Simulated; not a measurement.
Input (wB97X-V/def2-TZVPD):

Input:
```yaml
crystal:
  periodic: [false, false, false]
  atoms:
    - {symbol: Cs, position_ang: [-0.00000000, -0.00000000, -0.73608574]}
    - {symbol: Cl, position_ang: [0.00000000, 0.00000000, 2.38145385]}
basis:
  gaussian:
    orbitals: def2-TZVPD
hamiltonian:
  xc: {name: wB97X-V}
total_charge: -1
magnetization: {spin_polarized: true, initial_magnetization: 1}
output: {forces: true}
```

Output:

```
WARN dft: RAYON_NUM_THREADS=1 ignored (pool sized by the plan → 1); use --threads N
Functional definition: wB97X-V
integrals: 0.06 GiB planned
598 factors; their error is unknown
integrals: 0.09 GiB planned
214 factors; integrals over basis functions are off by at most 4.5e-5 eV
mean field: 0.53 GiB planned
mean field evaluation 1: about -13071.1134 eV, gradient 1.3e1 eV
mean field evaluation 2: about -13071.6232 eV, gradient 9.5e0 eV
mean field evaluation 4: about -13071.9422 eV, gradient 3.8e-1 eV
mean field evaluation 8: about -13071.9722 eV, gradient 7.4e-2 eV
mean field evaluation 16: about -13071.9731 eV, gradient 2.6e-4 eV
mean field -13071.97310204 eV, -480.3861509983 hartree, gradient 2.8e-5 eV, S^2 0.750130; 3 other end points of the search recorded, 0 dependent functions left out
the calculation of the forces begins
reference -13071.97310514 eV, -480.3861511121 hartree; 14, 13 occupied and 64, 65 virtual orbitals, 598 factors
Total energy: -13071.97310514 eV, -480.3861511121 hartree
Atom 0 at    -0.000000    -0.000000    -0.736086 Å, force    -0.000000    -0.000000    -0.004734 eV/Å
Atom 1 at     0.000000     0.000000     2.381454 Å, force     0.000000     0.000000     0.004734 eV/Å
Dipole moment:    -0.000000     0.000000     0.347941 e Å
```
